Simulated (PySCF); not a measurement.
Compounds:

A. SMILES C=Cc1cnnn1C
B. `[C@]1(C)(C(F)F)C[SiH2]1`
C. SMILES Cc1ncnnc1C

Spectrum 1. 1H NMR (400 MHz, computed): δ 5.54 (m, 1H), 2.82 (m, 1H), 2.61 (m, 1H), 1.46 (s, 3H), 0.80 (m, 1H), 0.52 (m, 1H). 13C{1H} NMR (computed): δ 126.8 (CH), 22.2 (C), 15.5 (CH3), 7.0 (CH2).

Spectrum 2. 1H NMR (400 MHz, computed): δ 8.10 (s, 1H), 6.80 (dd, J = 18.6, 12.8 Hz, 1H), 6.26 (d, J = 18.6 Hz, 1H), 5.75 (d, J = 12.8 Hz, 1H), 4.09 (s, 3H). 13C{1H} NMR (computed): δ 142.1 (C), 135.1 (CH), 128.0 (CH), 122.9 (CH2), 34.6 (CH3).

Spectrum 3. 1H NMR (400 MHz, computed): δ 9.75 (s, 1H), 2.82 (s, 3H), 2.59 (s, 3H). 13C{1H} NMR (computed): δ 164.0 (C), 162.2 (CH), 162.1 (C), 24.4 (CH3), 22.8 (CH3).

One computed conformer, relativity neglected, equivalent nuclei averaged, gas phase. Geometry from GFN2-xTB; shieldings: GIAO PBE0/pcSseg-1; J: B3LYP/pcJ-1 (spin–dipole term left out of most H,H and C,H couplings); PySCF.

Chemical shifts δ = σref − σ; 1H, 13C against TMS, all at this level. Multiplet labels drop J under 1 Hz and among equivalent protons, and merge close values. Unscaled 3J(H,H) run several per cent high. Splittings of carbon signals by F and P are missing where no couplings were computed. Where no couplings were computed, multiplicities follow the n + 1 count of equivalent neighbours, and m marks all less simple cases (inequivalent or close neighbours, rings, F or P nearby). Shifts are as computed. Against solution values, carbons near 30 ppm lie about +3 ppm off and those near 130 ppm about +5 ppm. Of 1211 compounds with measured shifts, 218 miss one by over three times the rms of a fit or turn the order of signals round; such compounds aren't used in these exercises.

Which spectrum belongs to which compound?

## Answers

1–B, 2–A, 3–C.

- Spectrum 1 (B): 4 13C signals; δC 126.8 is an sp3 CH bonded to 2 F; δC 22.2 is a three-membered-ring carbon.
- Spectrum 2 (A): 5 13C signals; δC 128.0 is an alkene CH; δC 122.9 is a terminal =CH2 carbon.
- Spectrum 3 (C): 5 13C signals; δC 24.4 is a methyl carbon on an aromatic ring; δC 22.8 is a methyl carbon on an aromatic ring.

Wall-clock times with 15 atoms in the input: PBE0/pcSseg-1 NMR shielding (3 runs), 28 to 60 s each; B3LYP/pcJ-1 indirect spin-spin coupling, 70 s. They ran on one thread of various Arm Neoverse and Intel Xeon processors (where recorded). This isn't a like-for-like benchmark. Some hosts were shared with other jobs, which can slow a run.
